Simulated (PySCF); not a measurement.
Gas-phase XPS of ZnCl2(SMe2)2, computed

Species: ZnCl2(SMe2)2, C4H12Cl2S2Zn (singlet state).
Cartesian coordinates in Å at the PBE0-D3(BJ)/def2-SVP level; atoms count from 1:
```
atom  x, y, z in Å
Zn1    0.479   -0.086    0.408
Cl2    0.187    0.102    2.584
Cl3    2.334   -0.442   -0.737
S4    -0.306    2.072   -0.471
C5     1.142    2.892    0.242
C6    -1.577    2.493    0.740
H7     1.237    2.610    1.301
H8     1.059    3.981    0.124
H9     2.010    2.509   -0.313
H10   -1.311    2.061    1.717
H11   -1.692    3.585    0.795
H12   -2.516    2.049    0.382
S13   -0.958   -1.947   -0.313
C14    0.117   -3.126    0.541
C15   -0.410   -2.157   -2.022
H16    1.162   -2.946    0.248
H17   -0.190   -4.156    0.311
H18    0.000   -2.925    1.615
H19    0.656   -1.894   -2.099
H20   -0.600   -3.189   -2.348
H21   -1.007   -1.468   -2.635
```

Level of theory: delta-SCF UKS SCAN, pcX-2 on the ionised atom (unc-x2c-TZVPall on a metal), pcseg-1 elsewhere, spin-free X2C (PySCF 2.14.0). Each binding energy is the total energy of the core-ionised species, with the hole localised on one atom, minus that of the ground state; both are solved self-consistently, so orbital relaxation is included.

Task: What binding energy does each computed site have?

Result: 
```
atom(s)     bonded to     level  binding energy (eV)  2p1/2 (eV)  count
Cl2/Cl3            Zn     Cl 1s              2826.55           –      2
 S4/S13    2 C and Zn      S 1s              2478.00           –      2
    Zn1  2 Cl and 2 S  Zn 2p3/2              1025.87     1050.02      1
 C5/C14     S and 3 H      C 1s               291.59           –      2
Cl2/Cl3            Zn  Cl 2p3/2               203.96      205.61      2
```

Task: What is the longest wavelength that can ionise Cl 1s of Cl2 (atom 2)/Cl3 vertically?

Result: λ = hc/E = 12398.42 eV Å / 2826.55 eV = 4.386 Å.

One atom of each set of topologically equivalent atoms was ionised and stands for the set; in this conformer not all members are related by symmetry, and their own values weren't computed. The list is incomplete; no value stands for C 1s of C6, C15. The 2p values add to the ΔSCF energy of one spin-free hole a correction within the shell (spin–orbit coupling, ligand field). 2p1/2 minus 2p3/2 (ligand field included): Zn 24.15 eV, Cl 1.65 eV. Satellites of the metal's 2p lines aren't described. Isolated species at its PBE0-D3(BJ)/def2-SVP geometry, gas phase. Metal 2p energies of this one-determinant scheme are less reliable than its 1s energies.

Cost: the PySCF run behind this (21 atoms in its input) took 49 s of wall time on 2 threads of Intel Xeon 6975P-C, with a peak memory of 1.5 GiB. The host was shared, so the time is rough.
